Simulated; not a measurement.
Reaction (cleavage of the B–B bond): `OBB(O)F` + `C=CS` → `C=CSBO` + `OBF`

Program: an electronic-structure code. Geometries: PBE0-D4/def2-TZVP. ΔE: electronic, gas phase. CCSD(T)/CBS is the MP2 limit (def2-TZVPP, def2-QZVPP) plus CCSD(T) − MP2 in def2-TZVPP, frozen cores. This one scheme is used for every species. DFT in def2-TZVPP. B3LYP here is the variant with VWN-RPA as its local correlation; programs differ in this. Each species was taken in one conformer, which may not be the lowest.

```
             level  ΔE (eV)
         r2SCAN-D4    -1.07
          B3LYP-D4    -1.05
           ωB97M-V    -1.03
            r2SCAN    -1.06
             B3LYP    -1.00
SCS-MP2/def2-TZVPP    -1.06
    MP2/def2-QZVPP    -1.12
     MP2/CBS(def2)    -1.13
```

Question: What does CCSD(T)/CBS give? (Best estimate.)

Answer: the program gave: -1.03 eV. The listed levels differ from it by -0.04, -0.02, 0.00, -0.03, 0.03, -0.03, -0.09, -0.10 eV.

Largest T1 diagnostic among the species: 0.014.

The D4 term adds −0.05 eV with B3LYP and −0.03 eV with PBE0; it sums over pairs of atoms, weighted by their polarisabilities, and B3LYP, whose exchange is more repulsive, gets the larger term.

CCSD(T)/CBS has its own doubt, a few kJ/mol and more with outer-core shells, so smaller differences from it don't rank the levels.

Wall-clock times of runs on species here (5 to 10 atoms): PBE0-D4/def2-TZVPP single point (4 runs), 0.75 to 2.6 s each; CCSD(T)/def2-QZVPP single point (2 runs), 80 s to 5.6 min each. They ran on 2 to 4 threads of various Arm Neoverse and Intel Xeon processors (where recorded). Some hosts were shared, and the program was a development build.
